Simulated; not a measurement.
Results of a calculation; reference values are marked as such.
Pu+, configuration [Rn] 5f4 6d2 7s1 (not the ground configuration).

Code: a radial shooting solver on a logarithmic mesh with Libxc functionals. Model: Dirac Kohn-Sham, PBEsol, spin-unpolarised, spherical densities, finite nucleus; open shells fill j = l - 1/2 first; Fermi nuclear charge, rms radius 5.8948 fm.

Energy parts (eV):
part                       energy
total                  -807147.79
kinetic                 998464.58
electron-nucleus      -2091380.42
Hartree                 299109.11
exchange-correlation    -13341.06

Orbitals (lengths in bohr, moments of r in powers of bohr; r(max) is where P^2 peaks):
orbital  occ.  eigenvalue (eV)    r(max)
1s1/2       2        -121844.5  0.007820
2s1/2       2        -22955.58   0.04701
2p1/2       2        -22181.00   0.03331
2p3/2       4        -17922.50   0.04251
3s1/2       2        -5845.011    0.1328
3p1/2       2        -5485.956    0.1227
3p3/2       4        -4499.335    0.1409
3d3/2       4        -3924.108    0.1081
3d5/2       6        -3726.219    0.1130
4s1/2       2        -1517.251    0.2952
4p1/2       2        -1353.197    0.2907
4p3/2       4        -1093.044    0.3259
4d3/2       4        -830.1797    0.3132
4d5/2       6        -782.6357    0.3233
4f5/2       6        -436.7425    0.2734
4f7/2       8        -424.1174    0.2777
5s1/2       2        -350.0279    0.6096
5p1/2       2        -284.9759    0.6255
5p3/2       4        -221.4969    0.6976
5d3/2       4        -125.5613    0.7492
5d5/2       6        -116.0501    0.7725
5f5/2       4         -14.9487    0.9639
5f7/2       0         -13.7664    0.9821
6s1/2       2         -60.5606     1.284
6p1/2       2         -41.1458     1.393
6p3/2       4         -30.3344     1.585
6d3/2       2          -9.2550     2.128
6d5/2       0          -8.5090     2.231
7s1/2       1         -10.0758     3.139

The highest occupied level is 6d3/2 at -9.255 eV. The configuration is held as typed, so some empty levels lie below it. The electron density at the nucleus is 7.235e+06 e/bohr^3.

Cost: the calculation behind this took 0.32 s on one thread of Intel Xeon Platinum 8259CL. The host was shared with other jobs, which can slow a run.
